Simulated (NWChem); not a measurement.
Species: CH₅AlF₂O; SMILES of its parts O.[F][Al]([CH3])[F]

```xyz
10

Al    -0.0008    -0.1616     0.1370
F      1.4031     0.5899     0.6924
F     -1.4146     0.5811     0.6789
C      0.0071    -2.0486    -0.2925
H      0.9031    -2.3359    -0.8659
H     -0.8779    -2.3398    -0.8809
H      0.0007    -2.6591     0.6255
O      0.0034     0.9675    -1.5075
H     -0.7750     1.5377    -1.4033
H      0.7768     1.5431    -1.3957
```
Atoms are numbered in this order, from 1.

All runs: NWChem. Pople sets run with spherical d functions. Geometry: optimised at PBE0/def2-SVP. Atomic charges in e: unrestrained fits to the electrostatic potential beside Mulliken populations; buried atoms are poorly determined by the fit.

### Question
Predict the results for Hartree-Fock/6-31G*. Quantities: ESP Al1; Mulliken Al1; ESP F2; Mulliken F2; ESP F3; Mulliken F3; ESP C4; Mulliken C4; ESP O8; Mulliken O8; relative RMS misfit of the potential (%).

### Answer
The ESP Al1 is 1.28. The Mulliken Al1 comes out as 1.41 and the ESP F2 is -0.57. The Mulliken F2 comes out as -0.63 and the ESP F3 is -0.57. The Mulliken F3 is -0.63, the ESP C4 is -0.67 and the Mulliken C4 comes out as -0.82. The ESP O8 comes out as -0.77 and the Mulliken O8 comes out as -0.92. The relative RMS misfit of the potential (%) comes out as 12.
